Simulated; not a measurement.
Two isomers of CH7BSSi: A = `[SiH3]CBS`, B = `BC[SiH2]S`.

Computed with an electronic-structure code on PBE0-D4/def2-TZVP structures; ΔE is electronic, products minus reactants. CCSD(T)/CBS adds triple-zeta CCSD(T) − MP2 to the extrapolated MP2 energy (def2 sets, frozen cores). Functionals use def2-TZVPP. Each species was taken in one conformer, which may not be the lowest.

A:

Z-matrix (Å, degrees):
```
Si
C 1 1.887
H 1 1.486 2 109.9
H 1 1.487 2 109.9 3 119.7
H 1 1.486 2 110.8 3 -120.2
B 2 1.547 1 109.1 3 66.7
H 2 1.094 1 106.4 3 -56.8
H 2 1.095 1 105.9 3 -172.8
S 6 1.782 2 125.0 1 -91.1
H 6 1.196 2 121.7 1 85.2
H 9 1.346 6 99.1 2 -2.9
```

B:

Z-matrix (Å, degrees):
```
C
Si 1 1.889
B 1 1.535 2 108.0
H 1 1.095 2 103.9 3 -121.6
H 1 1.094 2 104.3 3 122.7
S 2 2.139 1 111.6 3 -173.6
H 2 1.483 1 111.5 3 -58.0
H 2 1.484 1 109.7 3 63.8
H 3 1.197 1 120.6 2 90.2
H 3 1.198 1 120.7 2 -86.1
H 6 1.344 2 94.8 1 -64.3
```

(1) Which isomer does CCSD(T)/CBS put lower? Give the gap. (An estimate is asked.)

(2) Give E(B) − E(A) in kcal/mol with B2PLYP, BLYP-D4, CCSD(T)/def2-TZVPP, CCSD(T)/def2-SVP, MP2/def2-TZVPP, r2SCAN-D4, PBE-D4. (Best estimate.)

(3) Does the order hold for the free energy at 298.15 K (harmonic terms from PBE0-D4)? (Estimate.)

Largest T1 diagnostic: 0.013.

## Answers

(1) The program gave: A, by 8.8 kcal/mol.

(2) The calculation gave: B2PLYP 9.2, BLYP-D4 10.0, CCSD(T)/def2-TZVPP 9.6, CCSD(T)/def2-SVP 14.3, MP2/def2-TZVPP 9.3, r2SCAN-D4 9.7, PBE-D4 10.3. None reverses the order clearly.

(3) Computed: Yes: G(B) − G(A) = +8.2 kcal/mol, for one conformer each. Modes under 60 cm⁻¹, often nearly free rotors, make the harmonic entropy too high.

Leaving LDA and LC-ωPBE aside and taking each functional with its dispersion term where it has one, the values, not all of them listed here, spread over 1.8 kcal/mol, from BHLYP-D4 to PBE-D4. LDA lies +1.8 kcal/mol from PBE without D4. From BLYP to BHLYP (50 % exact exchange), in def2-TZVPP and without D4, E(B) − E(A) moves by −1.2 kcal/mol.

Wall-clock times of runs on species here (11 atoms): BLYP-D4/def2-TZVPP single point (2 runs), 3.4 to 3.5 s each; LC-wPBE/def2-TZVPP single point (2 runs), 4.2 to 4.3 s each; PBE0-D4/def2-TZVPP single point (2 runs), 4.7 to 4.9 s each; BHLYP-D4/def2-TZVPP single point (2 runs), 5.5 s each; PBE0-D4/def2-TZVP relaxation (2 runs), 56 to 63 s each; CCSD(T)/def2-TZVPP single point (2 runs), 7.6 to 8.1 min each. They ran on 2 threads of Arm Neoverse V1. The hosts were shared with other jobs. The program was a development build.
